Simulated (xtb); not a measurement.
C₄H₁₀Al (SMILES C[CH2][Al+][CH2]C), charge +1, singlet, geometry from GFN2-xTB (such geometries of metal compounds can be far from the true shape).

Input for xtb:
```
$ xtb mol.xyz --gfn 2 --chrg 1 --etemp 5000 --json

# file mol.xyz
15

Al    -0.09023144     0.01356658     0.20025252
C      1.51854398    -0.83448371     0.98657008
C      1.70064142    -2.30365472     0.52608516
H      1.44417185    -0.80154327     2.08862801
H      2.41670119    -0.25032418     0.71706835
H      1.82072654    -2.37342995    -0.55488311
H      0.85099941    -2.92195475     0.81522816
H      2.59268864    -2.71916556     0.99087900
C     -1.70196876     0.86206219    -0.57949163
C     -1.40492777     2.25919325    -1.18236869
H     -2.47667148     0.95678279     0.20282012
H     -2.12654163     0.20669779    -1.36102555
H     -0.67444291     2.20108265    -1.98908825
H     -1.02548809     2.94818966    -0.42798177
H     -2.32286815     2.67859721    -1.58969727
```

Problem. Give the total energy (a free energy at this electronic temperature) at the level GFN2-xTB run with xtb.

Solution. -14.2647 Eh

Problem. Give the partial charges in atom order at the level GFN2-xTB.

Solution. Al1 0.41, C2 -0.14, C3 -0.11, H4 0.14, H5 0.14, H6 0.08, H7 0.08, H8 0.10, C9 -0.14, C10 -0.11, H11 0.14, H12 0.14, H13 0.08, H14 0.08, H15 0.10

Problem. Estimate the HOMO-LUMO gap that GFN2-xTB returns for this input.

Solution. 2.78 eV
